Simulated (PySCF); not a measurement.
Isomers of C7H12BN.

All values: PBE0/def2-SVPD (PySCF) at PBE0-D3(BJ)/def2-SVP geometries, gas phase, one conformer each. Core orbitals are frozen in the response; Δα² is half the sum of the squared differences of the principal polarisabilities.

Question: Rank by polarisability anisotropy Δα, highest first.
A. `[CH3:1][C:2]#[C:3][BH2-:4][N+:5]#[C:6][CH2:7][CH2:8][CH3:9]` with C6–C7–C8–C9 180°
B. `[BH2:1][c:2]1[cH:3][cH:4][cH:5][n:6]1[CH:7]([CH3:8])[CH3:9]` with C5–N6–C7–C8 62°
C. `[CH3:1][C@@H:2]1[CH2:3][CH2:4][CH2:5][CH2:6][B:7]1[C:8]#[N:9]` with C1–C2–C3–C4 -176°, C2–C3–C4–C5 60°, C3–C4–C5–C6 -59°, C4–C5–C6–B7 40°
D. `CB(C)C(C#N)=C(C)C`
E. `[CH3:1][CH:2]1[CH2:3][CH2:4][B:5]([C:6]#[N:7])[CH2:8][CH2:9]1` with C1–C2–C3–C4 176°, C2–C3–C4–B5 40°, C3–C4–B5–C6 166°, C4–B5–C8–C9 20°
F. `[CH:1]#[C:2][B:3]([NH2:4])[CH:5]1[CH2:6][CH2:7][CH2:8][CH2:9]1` with C2–B3–C5–C6 63°, B3–C5–C6–C7 -164°, C5–C6–C7–C8 24°, C6–C7–C8–C9 2°, C7–C8–C9–C5 -27°

Answer: A (8.40 Å³), D (7.00 Å³), B (6.75 Å³), E (6.28 Å³), C (4.99 Å³), F (3.88 Å³).

Question: Rank by HOMO–LUMO gap, lowest first.
A. `[BH2:1][c:2]1[cH:3][cH:4][cH:5][n:6]1[CH:7]([CH3:8])[CH3:9]` with C5–N6–C7–C8 62°
B. `CB(C)C(C#N)=C(C)C`
C. `[CH3:1][CH:2]1[CH2:3][CH2:4][B:5]([C:6]#[N:7])[CH2:8][CH2:9]1` with C1–C2–C3–C4 176°, C2–C3–C4–B5 40°, C3–C4–B5–C6 166°, C4–B5–C8–C9 20°
D. `[CH:1]#[C:2][B:3]([NH2:4])[CH:5]1[CH2:6][CH2:7][CH2:8][CH2:9]1` with C2–B3–C5–C6 63°, B3–C5–C6–C7 -164°, C5–C6–C7–C8 24°, C6–C7–C8–C9 2°, C7–C8–C9–C5 -27°
E. `[CH3:1][C@@H:2]1[CH2:3][CH2:4][CH2:5][CH2:6][B:7]1[C:8]#[N:9]` with C1–C2–C3–C4 -176°, C2–C3–C4–C5 60°, C3–C4–C5–C6 -59°, C4–C5–C6–B7 40°
F. `[CH3:1][C:2]#[C:3][BH2-:4][N+:5]#[C:6][CH2:7][CH2:8][CH3:9]` with C6–C7–C8–C9 180°

Answer: A (5.22 eV), F (5.47 eV), B (5.67 eV), E (6.14 eV), C (6.27 eV), D (7.25 eV).

Question: Rank by dipole moment, lowest first.
A. `[CH3:1][C@@H:2]1[CH2:3][CH2:4][CH2:5][CH2:6][B:7]1[C:8]#[N:9]` with C1–C2–C3–C4 -176°, C2–C3–C4–C5 60°, C3–C4–C5–C6 -59°, C4–C5–C6–B7 40°
B. `[CH3:1][NH2+:2][BH2-:3][c:4]1[cH:5][cH:6][cH:7][cH:8][cH:9]1` with C1–N2–B3–C4 -65°, N2–B3–C4–C5 105°
C. `CB(C)C(C#N)=C(C)C`
D. `[CH3:1][C:2]#[C:3][BH2-:4][N+:5]#[C:6][CH2:7][CH2:8][CH3:9]` with C6–C7–C8–C9 180°
E. `[BH2:1][c:2]1[cH:3][cH:4][cH:5][n:6]1[CH:7]([CH3:8])[CH3:9]` with C5–N6–C7–C8 62°
F. `[CH3:1][C:2]#[C:3][B@@H-:4]([CH2:5][CH3:6])[N+:7]#[C:8][CH3:9]` with C3–B4–C5–C6 180°

Answer: E (2.83 D), A (3.99 D), C (4.81 D), B (5.10 D), F (7.17 D), D (7.97 D).

All values together:

```json
{"SMILES": "CB(C)C(C#N)=C(C)C", "μ (D)": "4.81", "HOMO (eV)": "-7.47", "LUMO (eV)": "-1.80", "α (Å³)": "15.75", "Δα (Å³)": "7.00", "ΔSCF removal energy (eV)": "9.21"}
{"SMILES": "C[NH2+][BH2-]c1ccccc1", "μ (D)": "5.10", "HOMO (eV)": "-6.62", "LUMO (eV)": "-0.17", "α (Å³)": "15.96", "Δα (Å³)": "6.57", "ΔSCF removal energy (eV)": "8.35"}
{"SMILES": "C#CB(N)C1CCCC1", "μ (D)": "1.43", "HOMO (eV)": "-7.75", "LUMO (eV)": "-0.50", "α (Å³)": "15.08", "Δα (Å³)": "3.88", "ΔSCF removal energy (eV)": "–"}
{"SMILES": "Bc1cccn1C(C)C", "μ (D)": "2.83", "HOMO (eV)": "-6.67", "LUMO (eV)": "-1.45", "α (Å³)": "16.03", "Δα (Å³)": "6.75", "ΔSCF removal energy (eV)": "8.44"}
{"SMILES": "CC1CCB(C#N)CC1", "μ (D)": "4.03", "HOMO (eV)": "-8.38", "LUMO (eV)": "-2.11", "α (Å³)": "14.54", "Δα (Å³)": "6.28", "ΔSCF removal energy (eV)": "10.13"}
{"SMILES": "CC(C)N1BC=CC=C1", "μ (D)": "2.34", "HOMO (eV)": "-6.41", "LUMO (eV)": "-0.72", "α (Å³)": "15.65", "Δα (Å³)": "6.69", "ΔSCF removal energy (eV)": "8.19"}
{"SMILES": "CC#C[B@@H-](CC)[N+]#CC", "μ (D)": "7.17", "HOMO (eV)": "-6.13", "LUMO (eV)": "-0.63", "α (Å³)": "16.89", "Δα (Å³)": "7.60", "ΔSCF removal energy (eV)": "7.94"}
{"SMILES": "CC#C[BH2-][N+]#CCCC", "μ (D)": "7.97", "HOMO (eV)": "-6.07", "LUMO (eV)": "-0.60", "α (Å³)": "16.93", "Δα (Å³)": "8.40", "ΔSCF removal energy (eV)": "8.01"}
{"SMILES": "C[C@@H]1CCCCB1C#N", "μ (D)": "3.99", "HOMO (eV)": "-8.28", "LUMO (eV)": "-2.13", "α (Å³)": "14.42", "Δα (Å³)": "4.99", "ΔSCF removal energy (eV)": "10.01"}
```

Conformers: `[CH3:1][NH2+:2][BH2-:3][c:4]1[cH:5][cH:6][cH:7][cH:8][cH:9]1` with C1–N2–B3–C4 -65°, N2–B3–C4–C5 105°; `[CH:1]#[C:2][B:3]([NH2:4])[CH:5]1[CH2:6][CH2:7][CH2:8][CH2:9]1` with C2–B3–C5–C6 63°, B3–C5–C6–C7 -164°, C5–C6–C7–C8 24°, C6–C7–C8–C9 2°, C7–C8–C9–C5 -27°; `[BH2:1][c:2]1[cH:3][cH:4][cH:5][n:6]1[CH:7]([CH3:8])[CH3:9]` with C5–N6–C7–C8 62°; `[CH3:1][CH:2]1[CH2:3][CH2:4][B:5]([C:6]#[N:7])[CH2:8][CH2:9]1` with C1–C2–C3–C4 176°, C2–C3–C4–B5 40°, C3–C4–B5–C6 166°, C4–B5–C8–C9 20°; `[CH3:1][CH:2]([CH3:3])[N:4]1[BH:5][CH:6]=[CH:7][CH:8]=[CH:9]1` with C1–C2–N4–B5 118°; `[CH3:1][C:2]#[C:3][B@@H-:4]([CH2:5][CH3:6])[N+:7]#[C:8][CH3:9]` with C3–B4–C5–C6 180°; `[CH3:1][C:2]#[C:3][BH2-:4][N+:5]#[C:6][CH2:7][CH2:8][CH3:9]` with C6–C7–C8–C9 180°; `[CH3:1][C@@H:2]1[CH2:3][CH2:4][CH2:5][CH2:6][B:7]1[C:8]#[N:9]` with C1–C2–C3–C4 -176°, C2–C3–C4–C5 60°, C3–C4–C5–C6 -59°, C4–C5–C6–B7 40°.

A dash marks a removal energy that wasn't run or isn't settled.

Q: By how much does the ΔSCF value exceed −ε(HOMO) over the species that have both?

A: By 1.73 to 1.94 eV, 1.78 eV on average, over 8 species.

Time and hardware: 9 timed runs behind this (TDDFT PBE0/def2-SVPD; inputs of 21 atoms) took 3.1 to 18 min of wall time each (median 6.4 min), on one thread of various Arm Neoverse and Intel Xeon processors. The hosts were shared, so the times are rough.
